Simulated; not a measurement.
`[SiH3][SiH2][GaH2]` + `FC1=C(F)N1` → `FC1=C([SiH3])N1` + `F[SiH2][GaH2]` at 400 K and 1 bar (formal exchange of groups at the Si–Si bond).

Computed with an electronic-structure code on PBE0-D4/def2-TZVP structures; ΔE is electronic, products minus reactants. CBS: MP2 limit from def2 TZ/QZ plus the TZ coupled-cluster correction, frozen cores. For Ga outer-core shells are correlated without core-valence functions, which leaves a few kJ/mol of doubt a bond. Scalar relativity is left out up to krypton.

| species | CCSD(T)/CBS energy (Eh) | H − E (kJ/mol) | S (J/(mol·K)) |
| --- | --- | --- | --- |
| `[SiH3][SiH2][GaH2]` | -2506.27760 | 179.3 | 405.6 |
| `FC1=C(F)N1` | -330.80487 | 102.4 | 315.5 |
| `FC1=C([SiH3])N1` | -521.93755 | 168.9 | 362.9 |
| `F[SiH2][GaH2]` | -2315.24935 | 113.2 | 350.9 |

H − E and S are ideal-gas, rigid-rotor, harmonic terms from PBE0-D4/def2-TZVP, for one conformer and one mirror image of each species. 1 Eh = 2625.50 kJ/mol, R = 8.31446 J/(mol·K).

Task: By hand: ΔE, ΔH, ΔS and ΔG.

Result: ΔE = (-521.93755) + (-2315.24935) − (-2506.27760) − (-330.80487) = -0.10443 Eh = -274.2 kJ/mol. Δ(H − E) = 168.9 + 113.2 − 179.3 − 102.4 = 0.4, so ΔH = -273.8 kJ/mol. ΔS = 362.9 + 350.9 − 405.6 − 315.5 = -7.3 J/(mol·K). ΔG = -273.8 − 400 × (-7.3)/1000 = -270.9 kJ/mol.

Task: By hand: the equilibrium constant, and the temperature at which ΔG would vanish if ΔH and ΔS stayed fixed.

Result: log₁₀ K = −ΔG/(RT ln 10) = 35.4. ΔG = 0 at ΔH/ΔS = 37507 K, far beyond where these terms or the molecules hold.

The number of gas molecules stays the same, so ΔS is small and ΔH decides. A doubt of 5 kJ/mol in ΔE shifts log₁₀ K by 0.7 here. Other conformers and mirror images would add mixing entropy, several J/(mol·K) or more a flexible species. These are equilibria of isolated gas molecules and say nothing of rates. Largest T1 diagnostic: 0.014 (customary marks: 0.02 for closed shells, 0.045 for open ones).

Wall-clock times of runs on species here (6 to 10 atoms): PBE0-D4/def2-TZVP relaxation (4 runs), 31 to 69 s each; PBE0-D4/def2-TZVP vibrational analysis (4 runs), 40 s to 3.1 min each. They ran on 2 threads of various Arm Neoverse and Intel Xeon processors. The hosts were shared, so the times are rough. The program was a development build.
